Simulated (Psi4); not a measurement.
HBe, charge +1, singlet, at a GFN2-xTB geometry (such geometries of metal compounds can be far from the true shape) (a state made from the parent by changing its charge). Base run: R2SCAN/def2-SV(P) run with Psi4.

Geometry (Å):
```xyz
2

Be     0.0000     0.0000    -0.2795
H      0.0000     0.0000     1.1182
```
Charge +1, spin multiplicity 1.
All else is at Psi4's defaults (density fitting).
Base energy -14.91315 Eh.

Variants of this job, named by their change:

```json
[
 {"change": "base", "ΔE vs base (mEh)": "0.000", "SCF cycles": "7", "grid points": "43789", "basis functions": "11", "outcome": "converged"},
 {"change": "dft_spherical_points = 974", "ΔE vs base (mEh)": "0.000", "SCF cycles": "7", "grid points": "141195", "basis functions": "11", "outcome": "converged"},
 {"change": "puream = true", "ΔE vs base (mEh)": "0.000", "SCF cycles": "7", "grid points": "43789", "basis functions": "11", "outcome": "converged"},
 {"change": "guess = sap", "ΔE vs base (mEh)": "0.000", "SCF cycles": "7", "grid points": "43789", "basis functions": "11", "outcome": "converged"},
 {"change": "soscf = true", "ΔE vs base (mEh)": "-", "SCF cycles": "-", "grid points": "-", "basis functions": "11", "outcome": "stopped with an error"},
 {"change": "dft_radial_points = 35", "ΔE vs base (mEh)": "0.046", "SCF cycles": "7", "grid points": "20795", "basis functions": "11", "outcome": "converged"},
 {"change": "dft_radial_scheme = multiexp", "ΔE vs base (mEh)": "-0.002", "SCF cycles": "7", "grid points": "45255", "basis functions": "11", "outcome": "converged"},
 {"change": "damping_percentage = 50", "ΔE vs base (mEh)": "0.000", "SCF cycles": "92", "grid points": "43789", "basis functions": "11", "outcome": "converged"},
 {"change": "guess = huckel", "ΔE vs base (mEh)": "0.000", "SCF cycles": "7", "grid points": "43789", "basis functions": "11", "outcome": "converged"},
 {"change": "damping_percentage = 20", "ΔE vs base (mEh)": "0.000", "SCF cycles": "18", "grid points": "43789", "basis functions": "11", "outcome": "converged"},
 {"change": "guess = sadno", "ΔE vs base (mEh)": "0.000", "SCF cycles": "7", "grid points": "43789", "basis functions": "11", "outcome": "converged"},
 {"change": "dft_radial_points = 99", "ΔE vs base (mEh)": "-0.002", "SCF cycles": "7", "grid points": "57649", "basis functions": "11", "outcome": "converged"},
 {"change": "e_convergence = 1e-4", "ΔE vs base (mEh)": "0.000", "SCF cycles": "7", "grid points": "43789", "basis functions": "11", "outcome": "converged"}
]
```

- soscf = true: ended with `Fatal Error: Vx: RKS does not support rotated V builds for MGGA's`
